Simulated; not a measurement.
Q: Coulomb parameter of the 5f shell of the californium ion Cf2+ in the model configuration [Rn] 5f9 7s1, as a second difference U = [E(n + 1) + E(n - 1) - 2 E(n)] / (1)^2 with all orbitals relaxed. "Bare": the charge of the atom changes with n. "Screened": the 7s shell takes up the change at fixed total charge, which measures U(5f,5f) + U(7s,7s) - 2 U(5f,7s). All-electron calculation, scalar-relativistic Kohn-Sham, PBE, spin-unpolarised, spherical densities, finite nucleus; Fermi nuclear charge, rms radius 5.84 fm (estimated from 0.836 A^(1/3) + 0.57 fm). Program: a radial shooting solver on a logarithmic mesh with Libxc functionals. Estimate both.

A: U(bare) = 14.403 eV, U(screened by 7s) = 4.389 eV, against the Slater integral F0(5f,5f) = 21.960 eV with frozen orbitals.

Timing: 5 timed runs behind this needed 0.18 to 0.19 s of wall time each (median 0.19 s), on one thread (processor not recorded).
